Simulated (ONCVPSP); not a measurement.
Before and after: ONCV potential for Np

- Element: Np
- Generator: ONCVPSP 4.0.1
- Type: optimised norm-conserving Vanderbilt (ONCV)
- Functional: LDA (Perdew-Zunger)
- Relativity: scalar-relativistic
- Frozen core: [Xe] 4f14 5d10
- Valence charge: 15
- Reference configuration: 5f4 6s2 6p6 6d1 7s1.5 7p0.5
- Partial waves: 6s+7s: rc 2.10 bohr, ncon 4, nbas 7, qcut 5.2 1/bohr, 2 projectors; 6p+7p: rc 2.35 bohr, ncon 4, nbas 7, qcut 6.5 1/bohr, 2 projectors; 6d: rc 3.95 bohr, ncon 5, nbas 9, qcut 3.2 1/bohr, 2 projectors, debl 2.7 Ha; 5f: rc 1.55 bohr, ncon 3, nbas 8, qcut 12.6 1/bohr, 2 projectors, debl 0.3 Ha
- Local potential: polynomial inside 1.35 bohr (lpopt 5, dvloc0 0 Ha)
- Core correction: Teter function, fcfact 3.5, rcfact 1.35

Change: local potential polynomial inside 1.35 bohr (lpopt 5, dvloc0 3.5 Ha).

Cutoffs: the cutoffs (Ha) at which the residual kinetic energy of the hardest occupied pseudo-wave falls to 1 and 0.1 mHa per electron; they do not see the model core or the augmentation charge, which bear on the density cutoff. Errors are all-electron minus pseudo energies relative to the spin-unpolarised reference configuration.

Task: What does the change do?

Result: The potential gets neither clearly harder nor softer (51 Ha and 59 Ha → 51 Ha and 59 Ha); both files keep a bound ghost (d, s); the lowest positive-energy flag moves from p at 47.1 eV to none; the errors of the 4 common tests hardly move; the range in which the p phases agree widens (upper end 1.3 → 3.4).

| quantity | base | changed |
| --- | --- | --- |
| cutoff, loose | 51 Ha | 51 Ha |
| cutoff, tight | 59 Ha | 59 Ha |
| bound ghosts | s, d | s, d |
| GHOST(+) flags under 300 eV | p at 47.1 eV | none |
| error for 5f4 6s2 6p6 6d1 7s2 7p0, meV [ΔE -1.66 eV] | +0.8 | +0.8 |
| error for 5f4 6s2 6p6 6d1 7s1 7p0, meV [ΔE 5.39 eV] | -3.3 | -3.3 |
| error for 5f4 6s2 6p6 6d1 7s0 7p0, meV [ΔE 17.95 eV] | -12 | -12 |
| error for 5f4 6s1 6p6 6d1 7s2 7p0, meV [ΔE 53.62 eV] | -105 | -107 |
| s: phases at 2.13 bohr within 0.05 rad from the reference energy up to (Ha; the scan ends near 5) | to the end of the scan | to the end of the scan |
| p: phases at 2.39 bohr within 0.05 rad from the reference energy up to (Ha; the scan ends near 5) | 1.3 | 3.4 |
| d: phases at 4.00 bohr within 0.05 rad from the reference energy up to (Ha; the scan ends near 5) | 0.4 | 0.4 |
| f: phases at 1.57 bohr within 0.05 rad from the reference energy up to (Ha; the scan ends near 5) | to the end of the scan | to the end of the scan |
| rms error of d²Exc/dni dnj with the model core, mHa | 1.71 | 1.71 |

 A true bound ghost makes a file unfit for plane-wave use even where its test errors are small: the radial tests pick states by their node count and pass the ghost by.

The phases are scanned on a grid, which can step over a narrow ghost, so a range of agreement may be shorter than given.

Timing: of two timed runs behind this, the shorter took 8.3 s of wall time and the longer 9.4 s, on one thread (processor not recorded).
